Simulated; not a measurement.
A set of 12 reactions (hydrogenolysis), with CCSD(T)/CBS values in kJ/mol:

| reaction | ΔE |
| --- | --- |
| `[NH2][In]([NH2])[OH]` + H₂ → `[NH2][InH][NH2]` + H₂O | 5.1 |
| `[SiH3]B[CH2][SnH3]` + H₂ → `B[CH2][SnH3]` + SiH₄ | -29.4 |
| `ClC1(Cl)BC1` + H₂ → `ClC1BC1` + HCl | -89.6 |
| `N/[C]([AlH2])=C\C=O` + H₂ → `N/C=C/C=O` + `[AlH3]` | -24.7 |
| `C=CCCCCCCCC` + H₂ → `C=CCCC` + `CCCCC` | -71.9 |
| `C[O][GeH]([F])[F]` + H₂ → `[F][GeH2][F]` + CH₃OH | 33.5 |
| `N=C(O)[CH2][SnH3]` + H₂ → `N=CO` + `[CH3][SnH3]` | -33.7 |
| `FB(F)N[SiH3]` + H₂ → `FBN[SiH3]` + H–F | 115.3 |
| `NC1=C[Te]1` + H₂ → `C1=C[Te]1` + NH₃ | -60.6 |
| `C[Se][GeH2][OH]` + H₂ → `C[Se][GeH3]` + H₂O | 11.2 |
| `C=NB(C)F` + H₂ → `C=NBC` + H–F | 98.2 |
| `OC1N=C1[SiH3]` + H₂ → `[SiH3]C1=NC1` + H₂O | -78.7 |

Computed with an electronic-structure code on PBE0-D4/def2-TZVP structures; ΔE is electronic, products minus reactants. CCSD(T)/CBS is the MP2 limit (def2-TZVPP, def2-QZVPP) plus CCSD(T) − MP2 in def2-TZVPP, frozen cores. This one scheme is used for every species. Double bonds are as drawn, so ΔE can hold a change between cis and trans. Functionals use def2-TZVPP. B3LYP here is the variant with VWN-RPA as its local correlation; programs differ in this. Elements past krypton have def2 core potentials. For Ge, In, Se, Sn, Te outer-core shells are correlated without core-valence functions, which leaves a few kJ/mol of doubt a bond. Scalar relativity is left out up to krypton. Each species was taken in one conformer, which may not be the lowest.

Q: Give the mean, mean absolute and largest difference (level minus CCSD(T)/CBS, kJ/mol) for: PBE-D4, ωB97X-V, ωB97M-V, B2PLYP, PBE0, B3LYP, HF/def2-TZVPP, MP2/def2-TZVPP, SCS-MP2/def2-TZVPP, CCSD(T)/def2-TZVPP, MP2/def2-QZVPP, SCS-MP2/def2-QZVPP, HF/CBS(def2), MP2/CBS(def2). (Best estimate.)

A: The calculation gave: 
```csv
level,mean,mean absolute,largest
PBE-D4,4.6,6.4,23.4
ωB97X-V,1.0,5.1,10.9
ωB97M-V,0.6,4.7,-8.2
B2PLYP,-2.7,6.7,-18.6
PBE0,-5.3,8.6,-20.5
B3LYP,-7.3,10.5,-32.2
HF/def2-TZVPP,-17.7,21.2,-46.9
MP2/def2-TZVPP,4.4,4.8,9.0
SCS-MP2/def2-TZVPP,0.5,3.8,-10.2
CCSD(T)/def2-TZVPP,-0.1,2.4,-4.1
MP2/def2-QZVPP,4.4,4.5,8.7
SCS-MP2/def2-QZVPP,0.4,3.1,-8.3
HF/CBS(def2),-18.0,21.4,-47.1
MP2/CBS(def2),4.6,4.7,9.0
```

The largest T1 diagnostic in the set is 0.016, for `N/C=C/C=O` (customary mark 0.02).

CCSD(T)/CBS is a level of theory with its own doubt, and the functionals carry their triple-zeta basis error, so these figures describe this set and don't rank the functionals.

Wall times of runs on species here (2 to 30 atoms): PBE-D4/def2-TZVPP single point (34 runs), 0.1 to 17 s each on 2 to 4 threads, plus one NVIDIA H100 GPU for 2 of the runs; CCSD(T)/def2-QZVPP single point (9 runs), 0.15 s to 9.2 min each on 2 threads; PBE0-D4/def2-TZVP relaxation (34 runs), 0.15 s to 3.8 min each on 2 to 4 threads, plus one NVIDIA H100 GPU for 3 of the runs; PBE0-D4/def2-TZVP vibrational analysis (29 runs), 0.15 s to 7.2 min each on 2 to 4 threads. They ran on various AMD EPYC, Arm Neoverse and Intel Xeon processors (where recorded). Some hosts and some GPUs were shared, so the times are rough. The program was a development build.
